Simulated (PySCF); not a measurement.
This PySCF input asks for the NMR shieldings of `[SiH3]CP1CCSCC1`, C5H13PSSi; the geometry comes from GFN2-xTB.

```python
import basis_set_exchange as bse
import numpy as np
from pyscf import gto, dft
from pyscf.prop import nmr

atoms = """
Si    3.042339   -0.923290    0.580521
C     1.820962    0.484525    0.182553
P     0.121309    0.167684    0.833387
C    -0.423357   -1.119915   -0.397214
C    -1.932917   -1.287416   -0.378522
S    -2.792555    0.135565   -1.119281
C    -2.254254    1.424926    0.047528
C    -0.747431    1.613074    0.029129
H     4.373117   -0.478090    0.161058
H     3.015136   -1.199062    2.015450
H     2.682454   -2.131331   -0.166130
H     1.771775    0.669682   -0.893136
H     2.167192    1.403934    0.661032
H    -0.084729   -0.851465   -1.402856
H     0.046249   -2.066750   -0.114132
H    -2.306123   -1.409149    0.640535
H    -2.242840   -2.145485   -0.975886
H    -2.771555    2.329887   -0.273791
H    -2.607456    1.144074    1.042103
H    -0.397503    1.744077   -1.000154
H    -0.488733    2.511467    0.599887
"""
names = dict.fromkeys(["Si", "C", "P", "S", "H"], "pcSseg-1")
basis = {el: gto.basis.parse(bse.get_basis(n, elements=[el], fmt="nwchem")) for el, n in names.items()}
mol = gto.M(atom=atoms, basis=basis, charge=0, verbose=0)
mf = dft.RKS(mol, xc="PBE0")
mf.grids.level = 2
mf.grids.alignment = dft.numint.BLKSIZE   # the property module wants whole blocks of grid points
mf.conv_tol = 1e-9
mf.kernel()

calc = nmr.RKS(mf)   # GIAO
C = mf.mo_coeff
Co = C[:, mf.mo_occ > 0]
resp = mf.gen_response(singlet=True, hermi=2)
def vind(x):   # induced exchange potential for any number of trial vectors
    d = np.einsum("pi,xij,qj->xpq", C, 2 * x.reshape(-1, C.shape[1], Co.shape[1]), Co, optimize=True)
    return np.einsum("xpq,pi,qj->xij", resp(d - d.transpose(0, 2, 1)), C, Co, optimize=True).ravel()
mo1, _ = nmr.rhf.solve_mo1(calc, with_cphf=vind)
sigma = calc.kernel(mo1)
for i, s in enumerate(sigma):   # ppm
    print("%2d %-2s %9.2f" % (i, mol.atom_pure_symbol(i), np.trace(s) / 3))
```

Q: What does it print?

A: 
```
 0 Si    427.70
 1 C     174.12
 2 P     376.71
 3 C     150.56
 4 C     151.82
 5 S     479.53
 6 C     151.70
 7 C     146.84
 8 H      27.66
 9 H      27.89
10 H      27.87
11 H      31.03
12 H      30.94
13 H      30.29
14 H      29.51
15 H      28.86
16 H      28.97
17 H      29.00
18 H      28.82
19 H      30.14
20 H      29.54
```

These numbers come from an equivalent density-fitted implementation of the same equations, which agrees with the script to about 0.01 ppm for H and up to a few tenths of a ppm for heavy atoms, so last digits may differ.

Q: Turn these shieldings into chemical shifts. References, each an isolated molecule treated in the same way: $^{29}$Si (349.16 ppm) and $^{13}$C (186.93 ppm) and $^{1}$H (31.72 ppm) vs TMS; $^{31}$P (318.38 ppm) against H3PO4; $^{33}$S (503.73 ppm) vs CS2.

A: Averaging equivalent atoms: Si 0: -78.5; C 3/7: 38.2; C 4/6: 35.2; C 1: 12.8; P 2: -58.3; S 5: 24; H 8/9/10: 3.91; H 15/16/17/18: 2.81; H 13/14/19/20: 1.85; H 11/12: 0.74 ppm. Experimental scales use liquid or dissolved standards, which lie at an offset from isolated H3PO4.

Size and cost of the density-fitted run: 222 basis functions, roughly 2.1 core-minutes.
